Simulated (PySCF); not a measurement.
Level of theory: B3LYP-D3(BJ)/def2-TZVP // PBE0-D4/def2-TZVP (PySCF). Gas-phase values, no solvent. One relaxed conformer stands for a flexible species; it need not be the lowest. B3LYP has the VWN-RPA correlation part, as in Gaussian. 

Reference species (SMILES): `OB(O)[SiH2]Cl` (neutral, multiplicity 1).

* **LUMO**: -0.78 eV
* **HOMO**: -7.99 eV

Changed species: `N#C[SiH2]Cl` (X = cyano; the reference has X = borono).

### Question
Give the shifts of the LUMO and HOMO.

### Answer
the LUMO drops by 0.80 eV, to -1.58 eV; the HOMO falls by 1.43 eV, to -9.42 eV.
